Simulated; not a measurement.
Values are calculated unless marked as measured or tabulated.
Polarisability of the francium ion Fr3+, [Hg] 6p4, at imaginary frequency. Code: a radial shooting solver on a logarithmic mesh with Libxc functionals. Model: scalar-relativistic Kohn-Sham, LDA (Slater exchange, Perdew-Wang correlation), spin-polarised, spherical densities, finite nucleus; open shells are filled with parallel spins first (spin-orbit coupling, left out, can overturn this in heavy ions); Fermi nuclear charge, rms radius 5.6951 fm. Response by self-consistent Sternheimer equations with the Hartree and adiabatic LDA kernel, the relativistic mass of each level held fixed and spin-orbit coupling left out.

w (hartree),alpha1(iw) (bohr^3)
0.00266,10.85
0.0143,10.85
0.0360,10.83
0.0697,10.77
0.118,10.63
0.186,10.32
0.280,9.719
0.413,8.698
0.605,7.193
0.892,5.364
1.35,3.578
2.12,2.138
3.59,1.099
6.94,0.4249
17.5,0.1012

Static values: alpha1 = 10.85 bohr^3 (1.608 angstrom^3; uncoupled 17.94). C6 = 82.03, triple-dipole C9 = 627.6 atomic units. One-pole (London) frequency 4 C6 / (3 alpha1^2) = 0.929 hartree, against 1.336 for minus the highest occupied eigenvalue.

The run behind this took 3.9 s of wall time on one thread (processor not recorded).
